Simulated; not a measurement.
Reactions of `CCBCC`.

Program: an electronic-structure code. Geometries: PBE0-D4/def2-TZVP. ΔE: electronic, gas phase. CCSD(T)/CBS adds triple-zeta CCSD(T) − MP2 to the extrapolated MP2 energy (def2 sets, frozen cores). This one scheme is used for every species, atoms too. DFT in def2-TZVPP. Open shells (•) are unrestricted, without spin–orbit coupling. Spin–orbit coupling would lower the free atoms: a little for B, C. Bonds to Se are less sure, by a few kJ/mol each and by 10 to 20 or more in all where they break to atoms, as the def2 sets lack core-valence functions. Scalar relativity is left out up to krypton. Each species was taken in one conformer, which may not be the lowest.

| reaction | ωB97M-V (kcal/mol) | r2SCAN-D4 (kcal/mol) | CCSD/CBS(def2) (kcal/mol) | CCSD(T)/CBS(def2) (kcal/mol) |
| --- | --- | --- | --- | --- |
| `CCBCC` + `[SiH3]S` → `CCBS[SiH3]` + ethane | -21.5 | -23.1 | -21.7 | -22.6 |
| `CCBCC` → `CBCC` + `[CH2]` (triplet) | 102.0 | 95.7 | 99.1 | 101.6 |
| `CCBCC` + H₂Se → `CCB[SeH]` + ethane | -20.6 | -22.4 | -21.9 | -22.5 |
| `CCBCC` + silanol → `CCBO[SiH3]` + ethane | -34.1 | -34.2 | -34.1 | -34.0 |
| `CCBCC` + H₂O → `CCBO` + ethane | -34.5 | -34.8 | -33.4 | -33.3 |
| `CCBCC` + H₂ → `CBCC` + CH₄ | -19.1 | -19.4 | -19.3 | -18.6 |
| `CCBCC` + `CSC(C)C` → `CBCC` + `CCSC(C)C` | -2.7 | -2.9 | -2.7 | -2.9 |
| `CCBCC` + `[CH3][AlH2]` → `CC[BH][AlH][CH3]` + ethane | 10.5 | 9.1 | 9.1 | 8.9 |
| `CCBCC` → B• + 4 C• + 11 H• | 1485.9 | 1486.4 | 1463.5 | 1478.0 |
| `CCBCC` + `C=C(F)S` → `C=C(F)SC` + `CBCC` | -3.8 | -4.3 | -3.2 | -3.7 |

Largest T1 diagnostic: 0.014, for B•.

Wall-clock times of runs on species here (2 to 18 atoms): PBE0-D4/def2-TZVPP single point (20 runs), 0.05 to 14 s each on 2 to 4 threads, plus one NVIDIA H100 GPU for one of the runs; PBE0-D4/def2-TZVP vibrational analysis (17 runs), 0.15 s to 6.5 min each on 2 to 4 threads. They ran on various AMD EPYC, Arm Neoverse and Intel Xeon processors (where recorded). Some hosts and some GPUs were shared, so the times are rough. The program was a development build.
